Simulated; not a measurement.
A set of 12 reactions (ligand exchange), with CCSD(T)/CBS values in kJ/mol:

```json
{"reaction": "`[NH2][In]([NH2])[SH]` + NH₃ → `[NH2][In]([NH2])[NH2]` + H₂S", "ΔE": "86.4"}
{"reaction": "`C[SiH](O)[SiH2]O` + CH₃OH → `CO[SiH](O)[SiH2]O` + CH₄", "ΔE": "-107.1"}
{"reaction": "`[NH2][Nb]([OH])([F])=[S]` + NH₃ → `[NH2][Nb]([NH2])([OH])=[S]` + H–F", "ΔE": "82.1"}
{"reaction": "`O[SiH](F)[SiH2][SiH3]` + HCl → `F[SiH](Cl)[SiH2][SiH3]` + H₂O", "ΔE": "0.5"}
{"reaction": "`C[O][Al]([OH])[F]` + `O[SiH3]` → `C[O][Al]([OH])[O][SiH3]` + H–F", "ΔE": "20.9"}
{"reaction": "`FB(Cl)Br` + HBr → `FB(Br)Br` + HCl", "ΔE": "8.4"}
{"reaction": "`OC([SiH3])[TeH]` + `N#CO` → `N#CO[SiH3]` + `OC[TeH]`", "ΔE": "-100.5"}
{"reaction": "`[CH3][Ge]([F])([F])[F]` + HBr → `[CH3][Ge]([F])([F])[Br]` + H–F", "ΔE": "-13.5"}
{"reaction": "`FCCBS` + H–F → `FBS` + `CCF`", "ΔE": "-122.8"}
{"reaction": "`C[SiH2]C1N=CO1` + `[OH][GeH3]` → `C[SiH2][O][GeH3]` + `C1=NCO1`", "ΔE": "-114.3"}
{"reaction": "`O/C=N/[SiH2]Cl` + `BNC` → `BN(C)[SiH2]Cl` + `N=CO`", "ΔE": "14.5"}
{"reaction": "`OCN[SiH2]Br` + H₂S → `OCN[SiH2]S` + HBr", "ΔE": "32.6"}
```

Computed with an electronic-structure code on PBE0-D4/def2-TZVP structures; ΔE is electronic, products minus reactants. CCSD(T)/CBS is the MP2 limit (def2-TZVPP, def2-QZVPP) plus CCSD(T) − MP2 in def2-TZVPP, frozen cores. This one scheme is used for every species. DFT in def2-TZVPP. B3LYP here is the variant with VWN-RPA as its local correlation; programs differ in this. Elements past krypton have def2 core potentials. For Br, Ge, In, Nb, Te outer-core shells are correlated without core-valence functions, which leaves a few kJ/mol of doubt a bond. Scalar relativity is left out up to krypton. Each species was taken in one conformer, which may not be the lowest.

(1) Give the mean, mean absolute and largest difference (level minus CCSD(T)/CBS, kJ/mol) for: PBE-D4, r2SCAN-D4, PBE0-D4, B3LYP-D4, ωB97X-V, ωB97M-V, PBE, r2SCAN, HF/def2-TZVPP, MP2/def2-TZVPP, SCS-MP2/def2-TZVPP, MP2/def2-QZVPP, HF/CBS(def2), CCSD/CBS(def2). (Best estimate.)

The largest T1 diagnostic in the set is 0.023, for `[NH2][Nb]([OH])([F])=[S]` (customary mark 0.02).

CCSD(T)/CBS is a level of theory with its own doubt, and the functionals carry their triple-zeta basis error, so these figures describe this set and don't rank the functionals.

Answers

(1) Computed: 
```json
{"level": "PBE-D4", "mean": "4.7", "mean absolute": "7.0", "largest": "15.9"}
{"level": "r2SCAN-D4", "mean": "3.0", "mean absolute": "5.4", "largest": "16.5"}
{"level": "PBE0-D4", "mean": "3.0", "mean absolute": "5.0", "largest": "8.6"}
{"level": "B3LYP-D4", "mean": "1.1", "mean absolute": "4.5", "largest": "-11.0"}
{"level": "ωB97X-V", "mean": "2.4", "mean absolute": "4.4", "largest": "15.6"}
{"level": "ωB97M-V", "mean": "2.4", "mean absolute": "3.8", "largest": "11.9"}
{"level": "PBE", "mean": "5.6", "mean absolute": "7.8", "largest": "15.3"}
{"level": "r2SCAN", "mean": "3.2", "mean absolute": "6.0", "largest": "17.8"}
{"level": "HF/def2-TZVPP", "mean": "-1.6", "mean absolute": "15.2", "largest": "-29.3"}
{"level": "MP2/def2-TZVPP", "mean": "-0.6", "mean absolute": "1.3", "largest": "-3.0"}
{"level": "SCS-MP2/def2-TZVPP", "mean": "-0.7", "mean absolute": "3.9", "largest": "-8.2"}
{"level": "MP2/def2-QZVPP", "mean": "-0.9", "mean absolute": "1.6", "largest": "-3.9"}
{"level": "HF/CBS(def2)", "mean": "-1.8", "mean absolute": "15.9", "largest": "-31.0"}
{"level": "CCSD/CBS(def2)", "mean": "-0.3", "mean absolute": "1.7", "largest": "-4.4"}
```

Wall-clock times of runs on species here (2 to 14 atoms): PBE-D4/def2-TZVPP single point (40 runs), 0.2 to 5.5 s each on 2 to 4 threads, plus one NVIDIA H100 GPU for 2 of the runs; B3LYP-D4/def2-TZVPP single point (40 runs), 0.25 to 11 s each on 2 to 4 threads, plus one NVIDIA H100 GPU for 2 of the runs; B97M-V/def2-TZVPP single point (32 runs), 0.45 to 28 s each on 2 to 4 threads, plus one NVIDIA H100 GPU for one of the runs; CCSD(T)/def2-QZVPP single point (13 runs), 0.75 s to 9.2 min each on 2 to 4 threads, plus one NVIDIA H100 GPU for 2 of the runs; PBE0-D4/def2-TZVP relaxation (40 runs), 0.6 to 78 s each on 2 to 4 threads, plus one NVIDIA H100 GPU for 3 of the runs; PBE0-D4/def2-TZVP vibrational analysis (32 runs), 0.8 s to 9.8 min each on 2 to 4 threads, plus one NVIDIA H100 GPU for one of the runs. They ran on various AMD EPYC, Arm Neoverse and Intel Xeon processors (where recorded). Some hosts and some GPUs were shared, and the program was a development build.
